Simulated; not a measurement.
All-electron atom: V3+ in [Ne] 3s2 3p5.75 3d2 4s0.25 (fractional occupations, a model configuration). Method: scalar-relativistic Kohn-Sham, Wu-Cohen GGA, spin-polarised, spherical densities, point nucleus; open shells are filled with parallel spins first; computed with a radial shooting solver on a logarithmic mesh with Libxc functionals.

X-ray form factor f0, the Fourier transform of the density (f0(0) = 20):

| sin(theta)/lambda (1/angstrom) | f0 (electrons) |
|---|---|
| 0.05 | 19.740 |
| 0.1 | 19.010 |
| 0.15 | 17.932 |
| 0.2 | 16.650 |
| 0.25 | 15.289 |
| 0.3 | 13.945 |
| 0.4 | 11.546 |
| 0.5 | 9.704 |
| 0.6 | 8.410 |
| 0.8 | 6.897 |
| 1 | 5.962 |
| 1.25 | 4.924 |
| 1.5 | 3.951 |
| 2 | 2.508 |

The calculation behind this took 0.22 s of wall time on one thread of Arm Neoverse N1. The host was shared with other jobs, which can slow a run.
